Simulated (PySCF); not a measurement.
Compound: AuCl3(PMe3), C3H9AuCl3P (singlet state).
Structure used (PBE0-D3(BJ)/def2-SVP), in Å, numbered top down from 1:
```
atom  x, y, z in Å
Au1    0.010    2.188   -0.027
Cl2    2.316    2.257    0.042
Cl3   -0.124    4.504   -0.057
Cl4   -2.306    1.964   -0.091
P5     0.036   -0.137    0.005
C6    -0.851   -0.740    1.464
C7    -0.808   -0.787   -1.459
C8     1.679   -0.894    0.039
H9    -0.891   -1.839    1.464
H10   -1.864   -0.314    1.442
H11   -0.337   -0.388    2.370
H12   -1.822   -0.365   -1.480
H13   -0.267   -0.460   -2.359
H14   -0.842   -1.886   -1.426
H15    2.244   -0.575   -0.847
H16    2.224   -0.542    0.924
H17    1.576   -1.989    0.057
```

Computed, not measured: PySCF 2.14.0, PBE0-D3(BJ)/def2-SVP geometry optimisation, gas phase, def2 core potentials past Kr.

Problem. Which atoms are bound to Au1, and at what distances?

Solution. 4 atoms: Cl2 2.308 Å, Cl3 2.320 Å, P5 2.325 Å, Cl4 2.327 Å. The nearest atom not counted as bound is C6, at 3.40 Å (others tie with it).

Problem. List the angles at Au1.

Solution. 
```
      angle  degrees  distance of the outer atoms (Å)
 Cl3–Au1–P5    177.3                             4.64
Cl2–Au1–Cl4    176.2                             4.63
Cl3–Au1–Cl4     92.2                             3.35
Cl2–Au1–Cl3     91.6                             3.32
 Cl2–Au1–P5     91.0                             3.31
 Cl4–Au1–P5     85.1                             3.15
```

Problem. What is the shape at Au1?

Solution. Square planar: angles from 85.1° to 177.3°; τ4 = (360° − α − β)/141° = 0.05 with α and β the two widest (0 for a square, 1 for a tetrahedron). The Au–Cl distances aren't all alike: 2.308 to 2.327 Å.

Problem. What are the other bond lengths?

Solution. P5–C6, P5–C7, P5–C8 1.810 Å; C6–H9 and 8 like bonds 1.099 Å.

Problem. Give some angles away from the centre.

Solution. Au1–P5–C6 109.8°, Au1–P5–C8 115.4°, C6–P5–C7 107.7°.

Problem. What are the rotational constants (commonest isotopes, rigid rotor)?

Solution. A = 975.0, B = 632.6, C = 431.3 MHz: an asymmetric top.

Charge 0, singlet. No PBE0-D3(BJ)/def2-SVP frequencies stand behind this structure, so it isn't proved a minimum.

The PBE0-D3(BJ)/def2-SVP geometry optimisation behind this (17 atoms in its input) needed 3.2 min (wall time) on one thread of Arm Neoverse V2, with a peak memory of 0.92 GiB. The host was shared with other jobs.
